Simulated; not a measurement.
Calculated with an electronic-structure code (gas phase, PBE0-D4/def2-TZVP geometries, no zero-point term in ΔE). CCSD(T)/CBS adds triple-zeta CCSD(T) − MP2 to the extrapolated MP2 energy (def2 sets, frozen cores). For Br outer-core shells are correlated without core-valence functions, which leaves a few kJ/mol of doubt a bond. Scalar relativity is left out up to krypton. One conformer a species, not always the lowest.

Reaction (formal exchange of groups at the Si–O bond): `O[SiH2]O[SiH]1C=C1` + `FBBr` → `O[SiH2]B(F)Br` + `O[SiH]1C=C1`

| species | CCSD(T)/CBS(def2) energy (Eh) |
| --- | --- |
| `O[SiH2]O[SiH]1C=C1` | -808.29822 |
| `FBBr` | -2698.59010 |
| `O[SiH2]B(F)Br` | -3064.09027 |
| `O[SiH]1C=C1` | -442.74227 |

Question: Work out ΔE.

Answer: ΔE = (-3064.09027) + (-442.74227) − (-808.29822) − (-2698.59010) = 0.05578 Eh = +1.52 eV.

Largest T1 diagnostic among the species: 0.012.

From PBE to PBE0 (25 % exact exchange), in def2-TZVPP and without D4, ΔE moves by +0.11 eV. In def2-TZVPP, CCSD(T) changes the Hartree–Fock value by −0.26 eV (the triples alone add −0.04 eV) and MP2 changes it by −0.19 eV.

Wall times of runs on species here (4 to 12 atoms): PBE0-D4/def2-TZVPP single point (4 runs), 2.8 to 4.6 s each; CCSD(T)/def2-TZVPP single point (4 runs), 23 s to 6 min each. They ran on 2 to 4 threads of Arm Neoverse V1 (where recorded). Some hosts were shared, and the program was a development build.
